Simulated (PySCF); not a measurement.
CLi₆, SMILES [Li]<-[C]([Li])([Li])([Li])(->[Li])[Li].

Geometry optimised at B3LYP-D3(BJ)/def2-TZVP.

Computed with B3LYP-D3(BJ)/def2-TZVP (PySCF 2.14.0).

Frequencies are harmonic and unscaled.

Modes within 1.5 cm⁻¹ of each other (mostly degenerate sets) share a row, with their intensities summed.

Q: List the normal modes with their intensities. (The exact figures need the calculation; the answer reports its results.)

A: 
```
mode   ν (cm⁻¹)  IR (km/mol)  moving atoms (share of kinetic energy)
-----  --------  -----------  --------------------------------------
1–3         202          0.0                                Li 100 %
4–6         276          0.0                                Li 100 %
7–9         287        392.1                         Li 77 %, C 23 %
10–11       464          0.0                                Li 100 %
12          502          0.0                                Li 100 %
13–15       644          2.9                         C 54 %, Li 46 %
```
